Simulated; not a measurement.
Reactions of silicon tetrafluoride, F4Si.

Program: an electronic-structure code. Geometries: PBE0-D4/def2-TZVP. ΔE: electronic, gas phase. CBS: MP2 limit from def2 TZ/QZ plus the TZ coupled-cluster correction, frozen cores. This one scheme is used for every species. DFT in def2-TZVPP. For Br, Ga outer-core shells are correlated without core-valence functions, which leaves a few kJ/mol of doubt a bond. Scalar relativity is left out up to krypton. Each species was taken in one conformer, which may not be the lowest.

```csv
reaction,B2PLYP (kJ/mol),MP2/CBS(def2) (kJ/mol)
`F[Si](F)(F)F` + `C#C[SiH](F)F` → `F[SiH](F)[Si](F)(F)F` + `C#CF`,358,384
`F[Si](F)(F)F` + `C[SiH2][Si](F)(F)F` → `F[Si](F)(F)[Si](F)(F)F` + `C[SiH2]F`,31,35
`F[Si](F)(F)F` + `C[BH][GaH][CH3]` → `CB[Si](F)(F)F` + `[CH3][GaH][F]`,32,44
`F[Si](F)(F)F` + CH₃OH → `CO[Si](F)(F)F` + H–F,33,27
`F[Si](F)(F)F` + `O[Si](Cl)(Cl)Cl` → `F[Si](F)(F)O[Si](Cl)(Cl)Cl` + H–F,27,19
`F[Si](F)(F)F` + H₂S → `F[Si](F)(F)S` + H–F,97,86
`F[Si](F)(F)F` + HBr → `F[Si](F)(F)Br` + H–F,69,55
```

Question: Give the CCSD(T)/CBS values in the same order. (Best estimate.)

Answer: The calculation gave: 368, 36, 44, 29, 19, 90, 61 kJ/mol.

Largest T1 diagnostic: 0.013, for `[CH3][GaH][F]`.

Wall times of runs on species here: PBE0-D4/def2-TZVP vibrational analysis (18 runs), 1.2 s to 4.8 min each. They ran on 2 to 4 threads of various AMD EPYC, Arm Neoverse and Intel Xeon processors (where recorded), plus one NVIDIA H100 GPU for 2 of the runs. Some shared hosts and GPUs; development build.
